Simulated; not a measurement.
Reactions of BrH3InNS, SMILES `[NH2][In]([SH])[Br]`.

Gas-phase electronic energies from the program, PBE0-D4/def2-TZVP geometries. CCSD(T)/CBS is the MP2 limit (def2-TZVPP, def2-QZVPP) plus CCSD(T) − MP2 in def2-TZVPP, frozen cores. This one scheme is used for every species, atoms too. Open shells (•) are unrestricted, without spin–orbit coupling. Spin–orbit coupling would lower the free atoms: a little for S; clearly for Br; strongly for In. def2 core potentials past Kr. Bonds to Br, In are less sure, by a few kJ/mol each and by 10 to 20 or more in all where they break to atoms, as the def2 sets lack core-valence functions. Scalar relativity is left out up to krypton. One conformer a species, not always the lowest.

**Question.** Order these by ΔE at CCSD(T)/CBS, lowest first. (Estimate.)
A. `[NH2][In]([SH])[Br]` + H–F → `[F][In]([SH])[Br]` + NH₃
B. `[NH2][In]([SH])[Br]` + `CO[SiH2]O[SiH3]` → `C[O][In]([NH2])[SH]` + `[SiH3]O[SiH2]Br`
C. `[NH2][In]([SH])[Br]` + H₂ → `[NH2][InH][Br]` + H₂S
D. `[NH2][In]([SH])[Br]` + NH₃ → `[NH2][In]([NH2])[Br]` + H₂S
E. `[NH2][In]([SH])[Br]` + `CC` → `C[CH2][In]([NH2])[SH]` + HBr
F. `[NH2][In]([SH])[Br]` → Br• + 3 H• + In• + N• + S•
G. `[NH2][In]([SH])[Br]` + H₂S → `[NH2][In]([SH])[SH]` + HBr

**Answer.** A (-9.1 kcal/mol), G (+11.9 kcal/mol), C (+16.4 kcal/mol), D (+19.6 kcal/mol), B (+29.2 kcal/mol), E (+38.4 kcal/mol), F (+473.4 kcal/mol).

Largest T1 diagnostic: 0.015, for `C[O][In]([NH2])[SH]`.

Wall times of runs on species here: PBE0-D4/def2-TZVP vibrational analysis (14 runs), 0.15 s to 6.7 min each. They ran on 2 to 4 threads of various AMD EPYC and Arm Neoverse processors (where recorded), plus one NVIDIA H100 GPU for one of the runs. Some shared hosts and GPUs; development build.
